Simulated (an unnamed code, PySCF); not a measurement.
Reaction 2 R1 → P1, each structure at its B3LYP-D3(BJ)/def2-TZVP stationary point, reached from a drawn start (curvature not checked).
R1: H2O (SMILES O), charge 0, multiplicity 1.
P1, H4O2 (SMILES O.O) (charge 0, multiplicity 1):
```xyz
6

O      0.04589    -1.24213    -0.05799
H     -0.82274    -1.58010     0.18642
H      0.64772    -1.54705     0.62998
H      0.00023     0.68860    -0.05204
O     -0.05902     1.64966     0.07054
H      0.18792     2.03102    -0.77701
```

P less R. No zero-point or thermal terms. One arrangement of each flexible species, with no search for the lowest. No counterpoise correction.

Frozen-core correlation throughout.

Codes used: the unnamed code with Gaussian orbitals; PySCF for the D3/D4 terms. No computed number here is a measurement.

Total energies in hartree:

| structure | PBE/def2-TZVPPD | B3LYP-D3(BJ)/def2-TZVPPD | CCSD(T)/aug-cc-pVTZ |
|---|---|---|---|
| R1 | -76.383563 | -76.470022 | -76.342293 |
| P1 | -152.775200 | -152.948300 | -152.692888 |

**Question.** Work out the reaction energy at each level in kcal/mol (1 hartree = 627.50947 kcal/mol), and say how far PBE/def2-TZVPPD lies from CCSD(T)/aug-cc-pVTZ.

**Answer.** 
- PBE/def2-TZVPPD: (-152.775200) − 2 × (-76.383563) = -0.008074 hartree = -5.07 kcal/mol
- B3LYP-D3(BJ)/def2-TZVPPD: (-152.948300) − 2 × (-76.470022) = -0.008256 hartree = -5.18 kcal/mol
- CCSD(T)/aug-cc-pVTZ: (-152.692888) − 2 × (-76.342293) = -0.008302 hartree = -5.21 kcal/mol
PBE/def2-TZVPPD less CCSD(T)/aug-cc-pVTZ: 0.14 kcal/mol. CCSD(T)/aug-cc-pVTZ is the level counted from, the highest shown, and no exact or measured value.
